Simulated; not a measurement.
Results of a calculation; reference values are marked as such.
Kinetic energies: the exact non-interacting value of the Kohn-Sham orbitals and orbital-free approximations, as 100 (|E| - |E exact|)/|E exact|, negative where the magnitude is too small. Species: No [Rn] 5f14 7s2; Ac+ [Rn] 7s2; Hf4+ [Xe] 4f14; Bi [Hg] 6p3. Level of theory: non-relativistic Kohn-Sham, exchange-only LDA, spin-polarised, spherical densities, point nucleus (a radial shooting solver on a logarithmic mesh with Libxc functionals). Every spin shell is full or empty, so the densities are truly spherical. Functionals are evaluated on that one density, not self-consistently.

functional,No,Ac+,Hf4+,Bi
exact (hartree),32772.3,23707.0,14307.5,20081.8
Thomas-Fermi,-4.26,-4.45,-4.84,-4.55
von Weizsacker,-67.41,-65.87,-63.29,-65.06
TF + vW,+28.33,+29.69,+31.88,+30.39
TF + vW/9,-0.64,-0.65,-0.76,-0.67
TF + vW/5,+2.26,+2.38,+2.51,+2.43
LC94,+0.04,+0.04,-0.04,+0.03
APBEK,+0.05,+0.06,-0.01,+0.05
revAPBEK,+0.17,+0.19,+0.13,+0.18
Perdew 92,-0.63,-0.65,-0.75,-0.66
Pearson,-0.76,-0.79,-0.93,-0.82
LKT,+14.52,+15.28,+16.52,+15.68
PG1,+11.29,+11.90,+12.88,+12.22
Ernzerhof,-0.45,-0.46,-0.53,-0.47

Run times: 4 timed runs behind this took 0.29 to 0.38 s of wall time each, on one thread (processor not recorded).
